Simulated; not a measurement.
The first iterations of a band of CH$_{4}$BNSi (8 atoms, charge 0, multiplicity 1).

All numbers below come from an electronic-structure code, RKS PBE/def2-SVP.

```json
{
 "movable images": "5",
 "climbing image": "yes",
 "spring": "5.0 eV/Å²",
 "optimiser": "quadratic models (default)",
 "start path": "through a guess of the saddle point",
 "force threshold": "0.2 eV/Å",
 "iteration limit": "60",
 "end points": "relaxed"
}
```

Initial state:

```xyz
8
Properties=species:S:1:pos:R:3
B 0.172 2.132 0.159
C 0.100 0.662 0.018
N 0.007 -0.533 -0.074
Si 0.185 -2.232 -0.422
H -0.410 2.825 -0.649
H 0.803 2.599 1.084
H 0.276 -2.859 0.948
H -1.133 -2.594 -1.064
```

Final state:

```xyz
8
Properties=species:S:1:pos:R:3
B -0.409 0.949 -0.630
C 0.334 0.472 0.527
N 0.374 -0.948 0.576
Si -0.416 -1.855 -0.668
H -0.780 1.946 -1.201
H 0.846 1.021 1.332
H 0.875 -1.398 1.354
H -0.824 -0.186 -1.289
```

| iteration | highest image above the first end (eV) | largest band force component (eV/Å) |
| --- | --- | --- |
| 1 | 5.010 | 7.783 |
| 2 | 4.132 | 3.675 |
| 3 | 3.803 | 1.959 |
| 4 | 3.700 | 1.358 |
| 5 | 3.475 | 0.847 |
| 6 | 3.032 | 1.343 |
| 7 | 2.730 | 1.287 |
| 8 | 2.382 | 1.413 |
| 9 | 2.261 | 1.271 |
| 10 | 2.184 | 1.259 |
| 11 | 2.140 | 1.421 |
| 12 | 2.110 | 1.852 |
| 13 | 2.158 | 2.097 |
| 14 | 2.244 | 1.969 |
| 15 | 2.306 | 1.667 |
| 16 | 2.216 | 1.051 |
| 17 | 2.107 | 0.853 |
| 18 | 1.999 | 0.689 |
| 19 | 1.985 | 0.711 |
| 20 | 2.003 | 0.925 |

Does the band converge within its limit, and where does its top end?

It did not converge within its limit. It ended after 60 iterations with the highest image 2.429 eV above the first end. The band didn't meet its force threshold, so its energies are provisional: the largest band force was still 4.13 eV/Å, and over the last iterations the top moved between 2.01 and 2.43 eV. Neighbouring images lie up to 4.2 Å apart, so the band is torn or far too coarse. The orbitals stay closed-shell, which can raise the energy where a bond breaks towards radicals; this wasn't checked here.

The run took 21 min on 1 thread of AMD EPYC (Zen 3) (shared host), peak memory 0.13 GiB.
